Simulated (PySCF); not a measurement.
**Energy of Po²⁺ (polonium, charge +2) between two integer charges**

The 6p alpha orbital of [Xe] 4f14 5d10 6s2 6p2 is emptied in steps (occupation f), with all orbitals relaxed, ending at [Xe] 4f14 5d10 6s2 6p1. Computed with PySCF 2.14 in aug-cc-pVDZ-PP with ECP60MDF (5s4p3d, 32 functions), with a scalar-relativistic core potential. The exact energy is a straight line in f; departures are measured from the line between the end points of the same method.

| f | UHF (eV) | LDA (eV) | PBE (eV) | PBE0 (eV) | r2SCAN (eV) | LC-wPBE (eV) | BHandHLYP (eV) | wB97X (eV) | BLYP (eV) | HSE06 (eV) |
| --- | --- | --- | --- | --- | --- | --- | --- | --- | --- | --- |
| 1 | 0.000 | 0.000 | 0.000 | 0.000 | 0.000 | 0.000 | 0.000 | 0.000 | 0.000 | 0.000 |
| 0.8 | 0.053 | -0.710 | -0.688 | -0.502 | -0.642 | -0.074 | -0.337 | -0.131 | -0.707 | -0.572 |
| 0.6 | 0.079 | -1.065 | -1.032 | -0.751 | -0.953 | -0.108 | -0.506 | -0.198 | -1.062 | -0.857 |
| 0.4 | 0.078 | -1.065 | -1.030 | -0.749 | -0.939 | -0.104 | -0.506 | -0.199 | -1.062 | -0.856 |
| 0.2 | 0.052 | -0.709 | -0.685 | -0.497 | -0.616 | -0.066 | -0.338 | -0.133 | -0.708 | -0.569 |
| 0 | 0.000 | 0.000 | 0.000 | 0.000 | 0.000 | 0.000 | 0.000 | 0.000 | 0.000 | 0.000 |

```tsv
method	E(f=0) − E(f=1) (eV)	−ε at f=1 (eV)	−ε at f=0.4 (eV)
UHF	25.567	25.904	25.498
LDA	26.333	21.904	27.224
PBE	26.102	21.799	26.969
PBE0	26.162	23.015	26.800
r2SCAN	26.246	22.198	27.104
LC-wPBE	26.246	25.769	26.355
BHandHLYP	26.084	23.976	26.505
wB97X	25.864	25.054	26.025
BLYP	25.970	21.555	26.855
HSE06	26.145	22.570	26.868
```

Orbital energy along the path (eV):

```csv
f,UHF,LDA,PBE,PBE0,r2SCAN,LC-wPBE,BHandHLYP,wB97X,BLYP,HSE06
1,-25.904,-21.904,-21.799,-23.015,-22.198,-25.769,-23.976,-25.054,-21.555,-22.570
0.8,-25.764,-23.668,-23.522,-24.284,-23.868,-25.978,-24.818,-25.368,-23.313,-24.002
0.6,-25.629,-25.443,-25.248,-25.548,-25.514,-26.175,-25.661,-25.691,-25.081,-25.435
0.4,-25.498,-27.224,-26.969,-26.800,-27.104,-26.355,-26.505,-26.025,-26.855,-26.868
0.2,-25.371,-28.999,-28.679,-28.036,-28.604,-26.509,-27.349,-26.366,-28.627,-28.290
0,-25.248,-30.750,-30.376,-29.256,-30.037,-26.635,-28.201,-26.684,-30.389,-29.680
```

Reference removal energy between the ground levels: 27.3 ± 0.7 eV (semi-empirical (NIST evaluation); NIST Atomic Spectra Database, ionization energies). The calculation has no spin-orbit coupling. UHF lacks correlation.

Cost: 10 timed runs behind this took 0.09 to 5.2 s of wall time each (median 2.7 s), on one thread of Arm Neoverse V2. The hosts were shared, so the times are rough.
